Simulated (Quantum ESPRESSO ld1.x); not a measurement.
Values are calculated unless marked as measured or tabulated.
Task: The mean radii <r> (bohr) of the occupied orbitals of an atom or ion are listed with their occupations. Level of theory: Dirac Kohn-Sham, B86b exchange with PBE correlation, spin-unpolarised, spherical densities, point nucleus (ld1.x of Quantum ESPRESSO 7.5).

| orbital | occ. | <r> |
|---|---|---|
| 1s1/2 | 2 | 0.01236 |
| 2s1/2 | 2 | 0.05056 |
| 2p1/2 | 2 | 0.04054 |
| 2p3/2 | 3 | 0.05132 |
| 3s1/2 | 2 | 0.1260 |
| 3p1/2 | 2 | 0.1171 |
| 3p3/2 | 4 | 0.1337 |
| 3d3/2 | 1 | 0.1133 |

Name the element and its charge. Open shells, if any, fill j = l - 1/2 first.

Result: Z = 98, californium, charge +80: Cf80+ in [He] 2s2 2p5 3s2 3p6 3d1. The 1s radius gives Z: for a bare nucleus <r> = (2 gamma + 1)/(2Z) with gamma = sqrt(1 - (Z/c)^2), 0.01223 bohr for Z = 98, and screening makes it slightly larger (0.01236 here). The occupations add up to 18, and the charge is Z minus that.

The run behind this took 0.65 s of wall time on one thread (processor not recorded).
